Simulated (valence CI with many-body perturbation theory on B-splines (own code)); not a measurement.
# Cm LXXIII: calculated level list

Computed by configuration interaction combined with many-body perturbation theory (CI+MBPT): six valence electrons over a frozen Dirac-Fock core [Ar], radial functions for each j: 7 s, 7 p, 8 d, 6 f, 4 g, 1 h, with the one-electron correlation potential Σ1 (screened to all orders), the two-electron term Σ2, the three-electron term Σ3, Breit, model QED; selected single and double excitations, second order for the rest, scaled by the run's own slope (own B-spline code, finite nucleus).

The last digits are not significant, and no measured levels were compared; by estimate large intervals hold to a few tenths of a per cent, small ones and those within an open d or f shell to about a per cent. Core correlation moves these levels by up to 15000 cm⁻¹, and in measured spectra 5 to 20 % of such shifts remained as error; rates that hang on mixing are uncertain with them. Among the levels kept, up to 640 cm⁻¹ of a level comes from second order outside the variational space, and about a tenth of that is noise between levels of different J, which matters for small intervals. The list stops below the first excitations out of the core. Only levels of the ground parity were solved; by the run's estimate the other parity begins above the list, which can be wrong where configurations are misplaced.

Levels 1 to 15 of 15, with energies above the lowest level, (3d3/2^4 3d5/2^2) J=4. "Leading %" is the weight of the configuration and term that name the level; weights of strongly mixed levels are sums over their largest components and can fall short, so below about 35 % the name and the second component can differ from the true leading terms, or belong to a minority configuration. In the jj column 3d3/2^4 stands for four electrons in 3d with j = 3/2. Lifetimes count E1, E2, E3, M1 and M2 decay at the calculated energies, and are blank where another channel may lead or the interval is too uncertain; long ones can be off by a factor of two.

```csv
No.,Configuration,Term,J,E (cm⁻¹),Leading %,Lifetime,Leading jj,g
1,3d6,3F,4,0,43,,3d3/2^4 3d5/2^2 (100 %),1.198
2,3d6,3P,2,98424,36,15.0 s,3d3/2^4 3d5/2^2 (100 %),1.211
3,3d6,3P,0,334310,59,48.7 ms,3d3/2^4 3d5/2^2 (99 %),
4,3d6,5D,4,1867000,47,7.35 ns,3d3/2^3 3d5/2^3 (100 %),1.175
5,3d6,5D,3,1869900,53,6.28 ns,3d3/2^3 3d5/2^3 (100 %),1.289
6,3d6,5D,1,1930600,39,5.42 ns,3d3/2^3 3d5/2^3 (100 %),1.193
7,3d6,3H,6,1937900,63,156 μs,3d3/2^3 3d5/2^3 (100 %),1.083
8,3d6,3G,5,1946600,63,34.7 ns,3d3/2^3 3d5/2^3 (100 %),1.117
9,3d6,3F,2,2041200,46,12.0 ns,3d3/2^3 3d5/2^3 (100 %),0.999
10,3d6,3D,3,2056700,35,22.1 ns,3d3/2^3 3d5/2^3 (100 %),1.061
11,3d6,3P,0,2150600,53,,3d3/2^3 3d5/2^3 (98 %),
12,3d6,1G,4,2218400,50,810 ns,3d3/2^3 3d5/2^3 (100 %),1.042
13,3d6,3P,1,2240600,75,14.9 ns,3d3/2^3 3d5/2^3 (100 %),1.280
14,3d6,3F,3,2241800,59,31.7 ns,3d3/2^3 3d5/2^3 (100 %),1.046
15,3d6,1D,2,2246400,31,102 ns,3d3/2^3 3d5/2^3 (99 %),1.106
```

The ionisation energy to 3d5 2D_5/2 of the next ion comes out as 9003.3 eV (NIST: 9000 ± 70 eV (theoretical)). All 15 levels together are meant to be complete up to 2975800 cm⁻¹.

Timing: the run behind this needed 2.8 min (wall time) on one thread of Intel Xeon at 2.3 GHz. The host was shared with other jobs, which can slow a run.
